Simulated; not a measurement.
Species: Am. Configuration: [Rn] 5f7 7s2. Calculated with a radial shooting solver on a logarithmic mesh with Libxc functionals: non-relativistic Kohn-Sham, PBE, spin-polarised, spherical densities, point nucleus; open shells are filled with parallel spins first (spin-orbit coupling, left out, can overturn this in heavy ions); relativity is left out, which matters for an element this heavy.

Normalised radial functions P(r) = r R(r), r in bohr:

| r | 6p up | 5f up |
|---|---|---|
| 0.001965 | 0.0030 | 0.0000 |
| 0.002706 | 0.0055 | 0.0000 |
| 0.003757 | 0.0100 | 0.0000 |
| 0.005215 | 0.0179 | 0.0000 |
| 0.007239 | 0.0313 | 0.0000 |
| 0.01005 | 0.0525 | 0.0001 |
| 0.01395 | 0.0830 | 0.0005 |
| 0.01937 | 0.1203 | 0.0015 |
| 0.02688 | 0.1524 | 0.0047 |
| 0.03732 | 0.1520 | 0.0140 |
| 0.05139 | 0.0860 | 0.0372 |
| 0.07135 | -0.0580 | 0.0918 |
| 0.09904 | -0.2012 | 0.1972 |
| 0.1375 | -0.1756 | 0.3528 |
| 0.1909 | 0.0867 | 0.4905 |
| 0.2649 | 0.3080 | 0.4607 |
| 0.3678 | 0.0980 | 0.1347 |
| 0.5106 | -0.3625 | -0.4114 |
| 0.7088 | -0.3725 | -0.8742 |
| 0.9761 | 0.2190 | -0.9838 |
| 1.355 | 0.7912 | -0.7775 |
| 1.881 | 0.8192 | -0.4647 |
| 2.611 | 0.4727 | -0.2128 |
| 3.625 | 0.1629 | -0.0739 |
| 5.032 | 0.0322 | -0.0189 |
| 6.985 | 0.0030 | -0.0030 |
| 9.697 | 0.0001 | -0.0002 |
| 13.46 | 0.0000 | 0.0000 |

6p up: eigenvalue -22.315 eV, 4 radial nodes at r = 0.0634, 0.174, 0.394, 0.883 bohr, <r> = 1.83 bohr, 90 % of the charge inside 2.65 bohr. 5f up: eigenvalue -10.834 eV, 1 radial node at r = 0.402 bohr, <r> = 1.19 bohr, 90 % of the charge inside 1.89 bohr.

Run time: the calculation behind this needed 0.48 s of wall time on one thread (processor not recorded).
